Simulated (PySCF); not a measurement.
Job file and geometry (Å, from GFN2-xTB) of an NMR shielding run on SMILES C[P@H](=S)c1ccccc1P, C$_{7}$H$_{10}$P$_{2}$S, GIAO PBE0/pcSseg-1 NMR shielding, non-relativistic, gas phase in PySCF 2.14.0, density-fitted response routines; density fitting, a coarse starting grid and PySCF grid level 2 are the driver's defaults:

```
$ OMP_NUM_THREADS=1 python probes_run.py task.json out

{"job": {"kind": "nmr", "xc": "PBE0", "basis": "pcSseg-1"}, "charge": 0, "multiplicity": 1}
C      2.967653    -0.267212    -0.013723
P      1.587585     0.893985     0.300879
S      1.701594     1.846418     1.980837
C      0.045452    -0.029978     0.065018
C     -0.049874    -1.344304     0.501721
C     -1.248611    -2.025830     0.393177
C     -2.356019    -1.390863    -0.145822
C     -2.274066    -0.070561    -0.550862
C     -1.081645     0.632689    -0.427675
P     -0.926392     2.365488    -0.980345
H      3.874331     0.331542    -0.112321
H      2.800951    -0.845396    -0.920678
H      3.086882    -0.928067     0.845140
H      1.637698     1.679175    -0.858052
H      0.818722    -1.832201     0.921993
H     -1.319610    -3.050192     0.726291
H     -3.291348    -1.922022    -0.241116
H     -3.142663     0.426311    -0.960902
H     -0.566925     2.861962     0.273256
H     -2.268864     2.679733    -0.799853
```

Task: What does the program print?

Result: 
```
coarse grid: 18680 points
cycle   1  E = -1352.7267956221  dE =  1.715e+00  |g| = 4.949e-01  |ddm| = 4.600e+00
cycle   2  E = -1352.6692981423  dE =  5.750e-02  |g| = 6.750e-01  |ddm| = 2.285e+00
cycle   3  E = -1352.7939970357  dE = -1.247e-01  |g| = 1.330e-01  |ddm| = 1.572e+00
cycle   4  E = -1352.7985446380  dE = -4.548e-03  |g| = 5.135e-02  |ddm| = 2.955e-01
cycle   5  E = -1352.7991790810  dE = -6.344e-04  |g| = 1.895e-02  |ddm| = 7.832e-02
cycle   6  E = -1352.7992733769  dE = -9.430e-05  |g| = 4.188e-03  |ddm| = 2.638e-02
cycle   7  E = -1352.7992778443  dE = -4.467e-06  |g| = 1.446e-03  |ddm| = 8.294e-03
final grid: 167776 points
cycle   8  E = -1352.8615775376  dE = -3.871e-05  |g| = 1.053e-02  |ddm| = 6.404e-02
cycle   9  E = -1352.8615578402  dE =  1.970e-05  |g| = 1.339e-02  |ddm| = 3.155e-02
cycle  10  E = -1352.8616070475  dE = -4.921e-05  |g| = 9.719e-04  |ddm| = 2.029e-02
cycle  11  E = -1352.8616072929  dE = -2.454e-07  |g| = 4.027e-04  |ddm| = 2.600e-03
cycle  12  E = -1352.8616073345  dE = -4.165e-08  |g| = 1.127e-04  |ddm| = 7.190e-04
cycle  13  E = -1352.8616073376  dE = -3.105e-09  |g| = 4.616e-05  |ddm| = 1.794e-04
cycle  14  E = -1352.8616073382  dE = -5.475e-10  |g| = 1.152e-05  |ddm| = 7.075e-05
converged SCF energy = -1352.8616073382

GIAO shielding tensors (ppm)
atom      isotropic    diamagn.    paramagn.     s11        s22        s33       span
  0 C      164.596     256.179     -91.582    144.895    157.001    191.893     46.999
  1 P      339.428     965.128    -625.700    255.605    292.895    469.783    214.178
  2 S      744.617    1057.408    -312.791    645.997    749.657    838.198    192.201
  3 C       42.537     270.695    -228.158    -48.531     11.746    164.396    212.927
  4 C       53.437     253.913    -200.476    -56.263     36.553    180.020    236.283
  5 C       54.201     254.613    -200.413    -54.714     38.184    179.132    233.846
  6 C       50.863     255.284    -204.422    -58.850     34.602    176.836    235.686
  7 C       48.189     252.478    -204.289    -60.144     44.600    160.111    220.254
  8 C       43.956     264.555    -220.599    -47.374      2.564    176.677    224.051
  9 P      478.484     967.115    -488.632    390.553    445.051    599.847    209.294
 10 H       29.679      27.447       2.232     25.682     27.499     35.856     10.174
 11 H       30.116      31.891      -1.775     25.722     27.884     36.743     11.021
 12 H       29.621      30.859      -1.238     26.056     28.091     34.715      8.660
 13 H       23.615      29.150      -5.535     17.820     23.671     29.354     11.534
 14 H       24.138      34.645     -10.507     19.351     22.722     30.341     10.990
 15 H       24.162      30.927      -6.765     20.520     24.787     27.180      6.660
 16 H       24.134      29.900      -5.766     20.612     25.007     26.782      6.170
 17 H       23.956      32.623      -8.667     19.590     23.217     29.060      9.470
 18 H       26.448      28.695      -2.247     19.493     28.122     31.729     12.236
 19 H       28.057      30.317      -2.260     22.348     27.084     34.739     12.391
```

Task: Turn these shieldings into chemical shifts. Shifts are taken against calculated references (same method and geometry level): 13C (σref 186.93) and 1H (σref 31.72) against TMS; 31P (σref 318.38) against H3PO4; 33S (σref 503.73) vs CS2.

Result: Averaging equivalent atoms: C 3: 144.4; C 8: 143.0; C 7: 138.7; C 6: 136.1; C 4: 133.5; C 5: 132.7; C 0: 22.3; P 1: -21.1; P 9: -160.1; S 2: -241; H 13: 8.10; H 17: 7.76; H 16: 7.58; H 14: 7.58; H 15: 7.55; H 18/19: 4.46; H 10/11/12: 1.91 ppm. Experimental scales use liquid or dissolved standards, which lie at an offset from isolated H3PO4.

Size and cost of the density-fitted run: 241 basis functions, 56 s wall time on 1 thread of an Arm Neoverse V1, shared host; peak memory 1.1 GiB.
